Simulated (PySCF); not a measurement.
**Finite-field polarisability of Ne²⁺ (neon, charge +2)**

[He] 2s2 2p4, high-spin 3P determinant. Computed with PySCF 2.14 in def2-TZVPPD (6s4p3d1f, 40 functions), with the non-relativistic Hamiltonian (point nucleus). Frozen: 1s2. Energy changes in a uniform field (μhartree):

| axis | F (au) | HF | MP2 | CCSD | CCSD(T) |
| --- | --- | --- | --- | --- | --- |
| x | 0.015 | -99.477 | -99.641 | -99.471 | -99.525 |
| x | 0.03 | -397.918 | -398.579 | -397.900 | -398.118 |
| y | 0.017 | -95.851 | -98.151 | -98.526 | -98.671 |
| y | 0.034 | -383.475 | -392.684 | -394.184 | -394.766 |

By symmetry the remaining axis equals x.

(1) Derive α along x at CCSD(T) from the two fields.

(2) And the mean polarisability at each level?

Results:

(1) With ΔE = −αF²/2 − γF⁴/24, α = −(16 ΔE(F) − ΔE(2F))/(6F²) = 0.8847 bohr³.

(2) The components xx, yy, zz at CCSD(T) are 0.8847, 0.6828, 0.8847, the third axis being equal by symmetry to one of the two computed. Means: HF 0.8106, MP2 0.8169, CCSD 0.8167, CCSD(T) 0.8174 bohr³.
